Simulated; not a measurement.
Breaking the C3–H4 bond in CH5BSe (SMILES CB[SeH]) (multiplicity 1 held, fragments rigid). Energies count from the point at 1.096 Å.
Geometry at that point (charge 0, multiplicity 1):
```csv
atom,x (Å),y (Å),z (Å)
B,-0.1528,-0.5534,1.0626
H,-1.1320,-0.5894,1.7355
C,1.1691,-1.2645,1.4816
H,0.9786,-2.3331,1.6320
H,1.4936,-0.8885,2.4585
H,2.0000,-1.1608,0.7826
Se,-0.2340,0.4253,-0.5976
H,-1.6347,0.8649,-0.4932
```

R- and RO- levels are restricted; in cc, def2 and unpolarised 6-31G sets they are followed outwards from rest. Active spaces are followed from a long bond inwards. Levels need not reach the same state.

Frozen-core correlation. Filled d and f shells under p-block atoms count as core.

Run with an electronic-structure code (Gaussian basis) for Hartree–Fock, density functionals and correlated methods. Values without a source in brackets are computed.

R-PBE/cc-pVTZ gives 132.08 kcal/mol for the energy at R = 3.507 Å.

**Question.** Where do these levels fall relative to PBE: R-r2SCAN/cc-pVTZ, R-wB97X-V/cc-pVTZ, R-MP2/cc-pVTZ, R-CCSD(T)/cc-pVTZ, SC-NEVPT2 on CASSCF(2,2)/cc-pVTZ, FIC-MRCISD+Q on CASSCF(2,2)/cc-pVTZ.

**Answer.** R-r2SCAN/cc-pVTZ 8.81; R-wB97X-V/cc-pVTZ 35.10; R-MP2/cc-pVTZ 14.01; R-CCSD(T)/cc-pVTZ -31.92; SC-NEVPT2 on CASSCF(2,2)/cc-pVTZ -23.16; FIC-MRCISD+Q on CASSCF(2,2)/cc-pVTZ -21.99 kcal/mol. 3 of 6 lie above PBE; the widest gap is to R-wB97X-V/cc-pVTZ. Restricted coupled cluster breaks down on a bond stretched this far, so the R-CCSD(T) value, which falls below both multireference levels, shows a failure of the method and not the bond's true energy.

Doubts at one or more of the structures used: a restricted determinant that unrestricted orbitals would lower (R-PBE/cc-pVTZ, R-r2SCAN/cc-pVTZ, R-wB97X-V/cc-pVTZ, R-MP2/cc-pVTZ, R-CCSD(T)/cc-pVTZ); other coupled-cluster roots lie near (R-CCSD(T)/cc-pVTZ); T1 above 0.05 (R-CCSD(T)/cc-pVTZ).

The program is a quantum-chemistry and plane-wave code.
